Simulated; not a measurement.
The gradient vanishes at this geometry of TiCl2.

```xyz
3

Ti    -0.0035     0.0234    -0.4259
Cl     2.1268    -0.0357     0.1941
Cl    -2.1233     0.0123     0.2317
```
Charge 0, spin multiplicity 1.

Question: A frequency calculation with r2SCAN/def2-TZVP, unrestricted follows. What does it show?

Answer: Minimum. Modes (cm⁻¹): 45, 362, 486. At this level the state lies 0.46 eV above the end found at multiplicity 3. With <S²> = 1.00, this M_S = 0 solution mixes singlet and triplet and is not a pure singlet.
